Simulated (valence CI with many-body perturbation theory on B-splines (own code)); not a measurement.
# E1 transitions of Lv85+

Level of theory: configuration interaction combined with many-body perturbation theory (CI+MBPT): three valence electrons over a frozen Dirac-Fock core [Ar] 3d10, a basis of 11 s, 11 p, 10 d, 8 f, 5 g, 2 h functions for each j, with the one-electron correlation potential Σ1, the two-electron term Σ2, the three-electron term Σ3, Breit, model QED; selected CI, second order for the rest, scaled by the run's own slope (own B-spline code, finite nucleus).

No measured spectrum was set against this ion. As an estimate, large intervals hold to a few tenths of a per cent, small ones and those within an open d or f shell to about a per cent. The list stops below the first excitations out of the core. The start configuration was taken from a lighter ion of the sequence.

Lines 101 to 150 of 545 in falling wavelength, among levels below 251.57 Ry, chosen from the strongest by gf and those to the six lowest levels. Wavelengths and rates use the calculated energies. Electric multipoles are in the length gauge with retardation, E1 and E2 with the static RPA response of the core. Weak lines are less certain than strong ones. Lines between different terms over intervals too small for the method are left out, as are lines whose strength nearly cancels. The highest levels of a list are the least certain.

Levels are named by their leading jj configuration (3d3/2^4 stands for four electrons in 3d with j = 3/2), which in mixed levels can hold well under half, so a name can repeat and another be missing. Letters in brackets count levels of one name in rising energy.

```csv
λ vac (nm),Upper,Lower,A (s⁻¹),log gf,Branch %
4.988,(4p1/2 4p3/2 4d3/2) J=3/2 [b],(4s 4p3/2 4d3/2) J=5/2 [a],8.30e+10,-0.91,0.1
4.987,(4p1/2^2 4f7/2) J=7/2,(4s 4p1/2 4f7/2) J=7/2 [a],1.04e+10,-1.51,1.0
4.981,(4p1/2^2 4d5/2) J=5/2,(4s 4p1/2 4d5/2) J=5/2 [a],1.94e+10,-1.36,0.7
4.973,(4p1/2 4p3/2 4d3/2) J=3/2 [b],(4s 4p3/2 4d3/2) J=1/2 [a],1.81e+10,-1.57,0.0
4.959,(4p1/2 4p3/2 4d3/2) J=3/2 [b],(4s 4p3/2 4d3/2) J=3/2 [a],4.80e+09,-2.15,0.0
4.940,(4p1/2^2 4d3/2) J=3/2,(4s 4p1/2 4d3/2) J=3/2 [a],5.32e+10,-1.11,11.5
4.931,(4p1/2 4p3/2 4d3/2) J=5/2 [b],(4s 4p3/2 4d3/2) J=3/2 [a],4.79e+09,-1.98,0.0
4.908,(4p1/2 4p3/2 4d3/2) J=1/2 [b],(4s 4p3/2 4d3/2) J=1/2 [a],2.16e+10,-1.81,0.0
4.894,(4p1/2 4p3/2 4d3/2) J=1/2 [b],(4s 4p3/2 4d3/2) J=3/2 [a],7.00e+10,-1.30,0.1
4.834,(4p1/2^2 4p3/2) J=3/2,(4s 4p1/2 4p3/2) J=3/2 [a],4.45e+10,-1.20,0.2
4.707,(4s 4p3/2 4f5/2) J=7/2,(4s 4p3/2 4d5/2) J=5/2 [b],3.48e+09,-2.03,0.0
4.624,(4s 4p1/2 4d3/2) J=3/2 [a],(4s 4p1/2 4p3/2) J=1/2,1.13e+09,-2.84,0.1
4.616,(4p1/2 4p3/2 4d5/2) J=7/2 [b],(4s 4p3/2 4d5/2) J=9/2,3.51e+08,-3.05,0.0
4.569,(4s 4p1/2 4d3/2) J=3/2 [a],(4s 4p1/2 4p3/2) J=3/2 [b],5.96e+10,-1.13,2.7
4.450,(4p1/2 4p3/2 4d3/2) J=3/2 [a],(4p1/2 4p3/2^2) J=1/2,2.79e+10,-1.48,0.1
4.438,(4p1/2 4p3/2 4d3/2) J=1/2 [a],(4p1/2 4p3/2^2) J=1/2,2.71e+10,-1.80,0.1
4.415,(4s 4p3/2 4d3/2) J=3/2 [a],(4s 4p3/2^2) J=3/2,5.99e+09,-2.16,0.0
4.404,(4s 4p3/2 4d3/2) J=1/2 [a],(4s 4p3/2^2) J=3/2,2.67e+10,-1.81,0.1
4.399,(4s 4d3/2^2) J=3/2,(4s 4p3/2 4d3/2) J=1/2 [b],1.61e+10,-1.73,0.0
4.392,(4s 4p3/2 4d3/2) J=5/2 [a],(4s 4p3/2^2) J=3/2,1.88e+10,-1.49,0.0
4.367,(4s 4p1/2 4f7/2) J=5/2,(4s^2 4f5/2) J=5/2,1.07e+09,-2.74,0.1
4.356,(4s 4p3/2 4f5/2) J=7/2,(4s 4p3/2 4d5/2) J=7/2 [b],4.89e+09,-1.95,0.0
4.342,(4s 4d3/2^2) J=3/2,(4s 4p3/2 4d3/2) J=5/2 [b],4.31e+10,-1.31,0.0
4.341,(4s 4p3/2 4d3/2) J=3/2 [a],(4s 4p3/2^2) J=1/2,1.68e+10,-1.72,0.0
4.330,(4s 4p3/2 4d3/2) J=1/2 [a],(4s 4p3/2^2) J=1/2,2.05e+10,-1.94,0.0
4.298,(4s 4p1/2 4d3/2) J=5/2,(4s 4p1/2 4p3/2) J=3/2 [b],1.82e+10,-1.52,11.6
4.284,(4p1/2 4p3/2 4d3/2) J=5/2 [a],(4p1/2 4p3/2^2) J=5/2,8.52e+10,-0.85,0.3
4.256,(4s 4d3/2^2) J=3/2,(4s 4p3/2 4d3/2) J=3/2 [b],1.34e+10,-1.84,0.0
4.255,(4s 4p1/2 4d3/2) J=3/2 [a],(4s 4p1/2 4p3/2) J=5/2,2.01e+10,-1.66,0.9
4.231,(4s 4p1/2 4f5/2) J=5/2 [a],(4s 4p1/2 4d5/2) J=5/2 [b],1.35e+10,-1.66,0.7
4.217,(4p1/2 4p3/2 4d3/2) J=3/2 [a],(4p1/2 4p3/2^2) J=5/2,5.27e+10,-1.25,0.1
4.193,(4p1/2^2 4f7/2) J=7/2,(4s 4p1/2 4f5/2) J=5/2 [b],2.87e+08,-3.22,0.0
4.180,(4p1/2 4p3/2 4d3/2) J=3/2 [a],(4p1/2 4p3/2^2) J=3/2,5.41e+10,-1.25,0.1
4.169,(4p1/2 4p3/2 4d3/2) J=1/2 [a],(4p1/2 4p3/2^2) J=3/2,4.05e+10,-1.68,0.1
4.155,(4s 4p3/2 4f5/2) J=7/2,(4s 4p3/2 4d5/2) J=7/2 [a],5.91e+09,-1.91,0.0
4.153,(4s 4d3/2^2) J=5/2,(4s 4p3/2 4d3/2) J=5/2 [b],1.38e+09,-2.67,0.0
4.109,(4p1/2 4p3/2 4d3/2) J=7/2,(4p1/2 4p3/2^2) J=5/2,2.38e+10,-1.32,0.1
4.091,(4p1/2^2 4d3/2) J=3/2,(4p1/2^2 4p3/2) J=3/2,1.07e+11,-0.97,23.0
4.085,(4s 4p1/2 4f5/2) J=5/2 [a],(4s 4p1/2 4d5/2) J=7/2,2.55e+09,-2.42,0.1
4.075,(4s 4d3/2^2) J=5/2,(4s 4p3/2 4d3/2) J=3/2 [b],4.08e+10,-1.21,0.0
4.067,(4p1/2^2 4f7/2) J=7/2,(4s 4p1/2 4f5/2) J=7/2,6.46e+08,-2.89,0.1
4.036,(4s 4p3/2 4f5/2) J=7/2,(4s 4p3/2 4d5/2) J=5/2 [a],1.36e+10,-1.57,0.1
4.030,(4s 4d3/2^2) J=1/2,(4s 4p3/2 4d3/2) J=1/2 [b],3.88e+10,-1.72,0.0
4.023,(4s 4p1/2 4f5/2) J=7/2,(4s 4p1/2 4d5/2) J=5/2 [b],1.64e+09,-2.50,0.1
4.019,(4s 4p1/2 4d3/2) J=3/2 [a],(4s 4p1/2 4p3/2) J=3/2 [a],2.23e+10,-1.67,1.0
4.018,(4s 4p1/2 4d3/2) J=5/2,(4s 4p1/2 4p3/2) J=5/2,7.56e+10,-0.96,48.3
4.004,(4s 4p1/2 4d3/2) J=1/2,(4s 4p1/2 4p3/2) J=1/2,4.68e+10,-1.65,0.1
3.989,(4p1/2 4p3/2 4d3/2) J=3/2 [b],(4p1/2 4p3/2^2) J=1/2,2.51e+10,-1.62,0.0
3.974,(4s 4p3/2 4d3/2) J=3/2 [b],(4s 4p3/2^2) J=3/2,4.87e+10,-1.34,0.0
3.963,(4s 4p1/2 4d3/2) J=1/2,(4s 4p1/2 4p3/2) J=3/2 [b],8.98e+09,-2.37,0.0
```

Cost: the calculation behind this took 1.9 min of wall time on one thread of Arm Neoverse N1. The host was shared with other jobs.
